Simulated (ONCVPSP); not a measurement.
# Configuration tests for Np (Z = 93) (ONCV)

| Property | Result |
| --- | --- |
| Element | neptunium |
| Generator | ONCVPSP 4.0.1 |
| Type | optimised norm-conserving Vanderbilt (ONCV) |
| Functional | PBEsol |
| Relativity | fully relativistic |
| Frozen core | [Xe] 4f14 5d10 |
| Valence charge | 15 |
| Reference configuration | 5f4 6s2 6p6 6d1 7s2 |
| Partial waves | 6s+7s: rc 2.10 bohr, ncon 4, nbas 8, qcut 6 1/bohr, 2 projectors; 6p: rc 2.45 bohr, ncon 3, nbas 6, qcut 6.7 1/bohr, 1 projector; 6d: rc 2.85 bohr, ncon 4, nbas 8, qcut 3.5 1/bohr, 2 projectors, debl 0.7 Ha; 5f: rc 1.80 bohr, ncon 4, nbas 9, qcut 8 1/bohr, 1 projector |
| Local potential | polynomial inside 1.30 bohr (lpopt 5, dvloc0 3 Ha) |
| Core correction | none |

Open shells are filled in proportion to 2j + 1.

Energies are relative to the spin-unpolarised reference configuration 5f4 6s2 6p6 6d1 7s2; without spin polarisation the order of configurations can differ from experiment. Not all tests gave a result: 1 of 4 tests not solved or not reliable.

```tsv
valence configuration	charge	ΔE all-electron (eV)	error AE − PS (meV)
5f4 6s2 6p6 6d1 7s1	+1	6.865	-0.1
5f4 6s2 6p6 6d1 7s0	+2	19.106	-0.6
5f3 6s2 6p6 6d2 7s1	+1	10.357	+186
```

Note: ghosts flagged at negative energy: s at -74.1 eV, p3/2 at -12.2 eV; GHOST(+) flagged for d5/2 at 94.6 eV. A true bound ghost makes a file unfit for plane-wave use.

The ONCVPSP run behind this needed 8.5 s of wall time on one thread (processor not recorded).
